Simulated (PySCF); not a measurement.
How PBE and PBE0 compare on the dipole moment of molecules with a metal or metalloid centre.

Values in D, from PySCF. Where two bases are given, the first is that of PBE. PBE0 is a level with its own limits.

| system | basis | PBE | PBE0 | PBE − PBE0 |
|---|---|---|---|---|
| Ge(F)4 singlet | def2-TZVP | 0.00 | 0.00 | 0.00 |
| Al(Me)2(OSiOH3) singlet | def2-SVP | 1.75 | 1.95 | -0.20 |
| Si(OSiH3)4 singlet | def2-SVP | 1.54 | 1.75 | -0.21 |
| Ga(Me)3(HOMe) singlet | def2-SVP | 4.03 | 4.12 | -0.09 |
| Ga(F)2(Cl)(NH3) singlet | def2-TZVP | 6.26 | 6.37 | -0.11 |
| Al(H)3(MeCN) singlet | def2-TZVP | 8.07 | 8.37 | -0.30 |
| C[Si](C)(O)/C=[CH]/[GeH3] singlet | def2-SVP | 1.19 | 1.20 | 0.00 |
| Al(H)(OMe)(OSiMe3) singlet | def2-SVP | 1.21 | 1.20 | 0.01 |
| Sn(H)3(SiMe3) singlet | def2-SVP | 2.41 | 2.40 | 0.01 |
| Be(Br)(OH) singlet | def2-TZVP | 2.37 | 2.39 | -0.02 |
| Zn(I)(tBu) singlet | def2-TZVP | 3.10 | 3.16 | -0.07 |
| Bi(SiH3)3 singlet | def2-TZVP | 0.87 | 0.78 | 0.08 |
| [CH3][Ge]([CH3])([CH3])[O][SiH3] singlet | def2-SVP | 1.82 | 1.82 | 0.00 |
| B(H)(Me)(tBu) singlet | def2-SVP | 0.50 | 0.45 | 0.05 |
| F[SiH](F)[SiH2][SiH2]Cl singlet | def2-TZVP | 1.87 | 2.05 | -0.18 |
| In(H)2(Cl) singlet | def2-TZVP | 2.73 | 2.93 | -0.19 |
| B(CF3)2(Me) singlet | def2-TZVP | 2.48 | 2.64 | -0.16 |
| B(Br)2(Vi) singlet | def2-TZVP | 1.79 | 1.96 | -0.17 |
| [OH][Al]([OH])[SiH2]F singlet | def2-TZVP | 3.26 | 3.41 | -0.15 |
| C[Si](C)(O)[O][Al]([OH])[OH] singlet | def2-SVP | 3.89 | 4.06 | -0.17 |
| B(OMe)3 singlet | def2-TZVP | 0.06 | 0.06 | 0.00 |
| Si(H)2(Me)(NHiPr) singlet | def2-SVP | 1.02 | 1.00 | 0.02 |
| In(Vi)(OH)2 singlet | def2-TZVP | 2.77 | 2.98 | -0.21 |
| O[Si](O)(O)C#C[SiH3] singlet | def2-TZVP | 1.77 | 1.99 | -0.22 |

Problem. What do these rows say about the size and sign of the difference from PBE0?

Solution. The mean difference from PBE0 is -0.09 D (median -0.10) and the mean absolute one 0.11 D (median 0.10); PBE lies above in 7 and below in 17 of 24 cases. It is closest for Ge(F)4 singlet (0.00), C[Si](C)(O)/C=[CH]/[GeH3] singlet (0.00), [CH3][Ge]([CH3])([CH3])[O][SiH3] singlet (0.00) and furthest off for Al(H)3(MeCN) singlet (-0.30), O[Si](O)(O)C#C[SiH3] singlet (-0.22), Si(OSiH3)4 singlet (-0.21).
